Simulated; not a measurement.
A made-up structure of C2H4AlO (charge -1), singlet:

O1  (-0.308, 2.605, 0.112)
C2  (-0.125, 1.418, -0.210)
C3  (-0.124, 0.267, 0.605)
Al4  (0.173, -1.441, -0.077)
H5  (0.636, -2.464, -1.101)
H6  (-0.311, 0.468, 1.663)
H7  (0.456, -1.752, -1.638)
H8  (0.173, -2.777, 0.841)
(Å)

It is relaxed with PBE-D4/def2-SVPD and then PBE0-D4/def2-TZVPD. Atoms count as bonded within 1.22 times the sum of their covalent radii (H–H: 0.88 Å). The end point is not checked to be a true minimum.

**Question.** Does its bonding change? (A judgement: the text doesn't fix the answer.)

**Answer.** The calculation gives: No: no bond forms or breaks.

Where it ends: The first stage lowers the energy by 5.20 eV in 24 steps. It ends as C₂H₄AlO ([O][C][CH][AlH3]), total charge -1:
```
8
angstrom
O -0.6896 2.1987 -0.4806
C -0.2739 1.2700 0.1135
C 0.1665 0.2073 0.6951
Al 0.2008 -1.5726 -0.2894
H 1.7554 -2.0830 -0.3566
H 0.5233 0.2707 1.7161
H -0.4194 -1.3265 -1.7781
H -0.6936 -2.6386 0.5740
```

Labels in which every atom is bracketed show which atoms are joined, not bond orders.

For scale, one of the runs: PBE0-D4/def2-TZVPD relaxation, 193 basis functions, launched by `dft run in.yaml --threads 2 --pin off --events-out ev --progress --plain --max-ram 4352MiB`. The run took about 27 s on 2 CPU threads of an Arm Neoverse V2 (shared host).
